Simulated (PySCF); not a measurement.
Dipole moment and polarisability of Ga(NMe3)Et3

Compound: Ga(NMe3)Et3, C9H24GaN.
Structure used (PBE0-D3(BJ)/def2-SVP), in Å, numbered top down from 1:
```
atom  x, y, z in Å
Ga1   -0.0491   -0.1089   -0.4382
N2    -0.0002   -0.0717    1.7615
C3     0.2380   -1.4351    2.2320
C4     1.0823    0.8090    2.1975
C5    -1.2893    0.4192    2.2421
H6     0.3086   -1.4670    3.3355
H7     1.1753   -1.8148    1.8031
H8    -0.5807   -2.0892    1.9065
H9     2.0418    0.4263    1.8270
H10    0.9315    1.8157    1.7872
H11    1.1220    0.8715    3.3013
H12   -1.4551    1.4414    1.8785
H13   -2.0949   -0.2194    1.8549
H14   -1.3293    0.4181    3.3475
C15    1.9051   -0.2628   -0.8633
C16    2.1302   -0.6035   -2.3364
H17    2.3741   -1.0415   -0.2335
H18    2.4285    0.6784   -0.6178
H19    3.1990   -0.6796   -2.6038
H20    1.6643   -1.5656   -2.6073
H21    1.6905    0.1576   -3.0029
C22   -0.9492    1.6143   -0.9342
C23   -0.2616    2.9262   -0.5698
H24   -1.9946    1.6131   -0.5765
H25   -1.0376    1.5492   -2.0352
H26   -0.7313    3.8071   -1.0421
H27   -0.2793    3.1194    0.5173
H28    0.7994    2.9310   -0.8710
C29   -1.1765   -1.7385   -0.7666
C30   -1.7403   -1.7658   -2.1873
H31   -2.0144   -1.7781   -0.0457
H32   -0.5820   -2.6518   -0.5852
H33   -2.3688   -2.6520   -2.3860
H34   -2.3625   -0.8795   -2.3951
H35   -0.9390   -1.7694   -2.9451
```

Level: PBE0/def2-SVPD (PySCF), static field, nuclei fixed, core orbitals frozen in the response. The polarisability tensor in these axes (au):

```
x   143.97   1.83   0.21
y     1.83 148.79   3.23
z     0.21   3.23 156.08
```

**Question.** What are the eigenvalues, a third of the trace, and Δα (Δα² = ½Σ(αi − αj)² over the three pairs)?

**Answer.** Principal values 143.29, 148.19 and 157.37 au; mean 149.61 au = 22.17 Å³ = 24.67 × 10⁻⁴⁰ C²·m²/J; Δα = 12.38 au (8 % of the mean).

**Question.** What is the dipole moment, and where does it point?

**Answer.** (0.08, 0.02, 4.36) D, 4.37 D in size, pointing from the negative to the positive side. Measured along this direction, the outermost atoms are H21 and H35 at the negative end and H6, H14 and H11 at the positive end.

**Question.** In a dilute gas of rigid molecules at 250 K, how does the orientational term μ²/3kT compare with the electronic polarisability?

**Answer.** In Gaussian units μ²/3kT = 184.04 Å³ against 22.17 Å³, a ratio of 8.30; the Debye molar polarisation (4π/3)N_A(α + μ²/3kT) is 520.2 cm³/mol, leaving out the vibrational part.

**Question.** Find the Langevin capture rate constant for H3O+ (19.018 u) meeting this molecule (215.116 u), k = 2.342 × 10⁻⁹ cm³/s × √(α in Å³ / reduced mass in u).

**Answer.** The reduced mass is 17.47 u, so k = 2.64 × 10⁻⁹ cm³/s. The formula leaves out the permanent dipole, which adds to the capture rate.

**Question.** What depolarisation ratio follows for Rayleigh scattering of linearly polarised light, taking the static tensor?

**Answer.** ρ = 3Δα²/(45ᾱ² + 4Δα²) = 459.5/(1007306 + 612.7) = 0.000456.

Isolated species at its PBE0-D3(BJ)/def2-SVP geometry (one conformer only). The calculation is non-relativistic, for gallium too.

The TDDFT PBE0/def2-SVPD run behind this (35 atoms in its input) took 3.4 min of wall time on 2 threads of Intel Xeon Platinum 8488C, with a peak memory of 3.5 GiB. The host was shared with other jobs, which can slow a run.
